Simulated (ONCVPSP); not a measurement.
# How hard is this Ti (Z = 22) ONCV potential?

ONCVPSP 4.0.1 input, shortened (lines: element, Z, core and valence counts, functional; n l f; lmax; l rc ep ncon nbas qcut; lloc lpopt rc5 dvloc0; l nproj debl; icmod fcfact rcfact), PBE, fully relativistic:

```
  Ti 22.00    5    2        4      upf
    1    0    2.00
    2    0    2.00
    2    1    6.00
    3    0    2.00
    3    1    6.00
    3    2    2.00
    4    0    2.00
    3
    0    2.90    0.00    4    9    2.40
    1    3.10    0.03    4    8    2.10
    2    2.05    0.00    3    8    8.00
    3    2.55    0.16    4    7    4.60
    4    4    1.95   -1.00
    0    1    1.60
    1    1    2.50
    2    2    3.20
    3    2    1.90
    3    5.25    1.40
```

Open shells are filled in proportion to 2j + 1.

In the p channel the program set the typed energies aside and used 0.050 Ha (j = l + 1/2; the other j can differ).

Problem. For each optimised wave give the share of its norm inside rc, the residual kinetic energy above qcut (Ha) and the cutoffs (Ha) for errors of 10, 1, 0.1 and 0.01 mHa per electron.

Solution.

| wave | norm inside rc | residual KE | 10 mHa | 1 mHa | 0.1 mHa | 0.01 mHa |
| --- | --- | --- | --- | --- | --- | --- |
| 4s | 0.360 | 3.2e-04 | 1.3 | 2.4 | 5.7 | 25.2 |
| p projector 1 j=3/2 | 0.069 | 1.7e-04 | 0.4 | 0.9 | 2.7 | 15.3 |
| p projector 1 j=1/2 | 0.194 | 2.9e-04 | 0.5 | 1.1 | 3.1 | 16.6 |
| 3d j=5/2 | 0.753 | 2.9e-07 | 18.4 | 22.5 | 25.7 | 28.3 |
| d projector 2 j=5/2 | 0.177 | 1.0e-05 | 21.9 | 26.0 | 29.1 | 32.6 |
| 3d j=3/2 | 0.755 | 2.9e-07 | 18.4 | 22.5 | 25.7 | 28.3 |
| d projector 2 j=3/2 | 0.177 | 1.1e-05 | 21.9 | 26.0 | 29.1 | 32.7 |
| f projector 1 j=7/2 | 0.002 | 1.9e-07 | 0.4 | 1.1 | 2.8 | 6.2 |
| f projector 2 j=7/2 | 0.230 | 2.8e-03 | 8.7 | 12.2 | 33.1 | 39.8 |
| f projector 1 j=5/2 | 0.002 | 1.9e-07 | 0.4 | 1.1 | 2.8 | 6.2 |
| f projector 2 j=5/2 | 0.230 | 2.8e-03 | 8.7 | 12.2 | 33.1 | 39.8 |

The occupied waves need 22 Ha and 26 Ha for 1 and 0.1 mHa. Rows with under 1 % of the norm inside rc give no meaningful cutoff. 2 of 4 tests not solved or not reliable.

Time and hardware: the ONCVPSP run behind this took 4.3 s of wall time on one thread (processor not recorded).
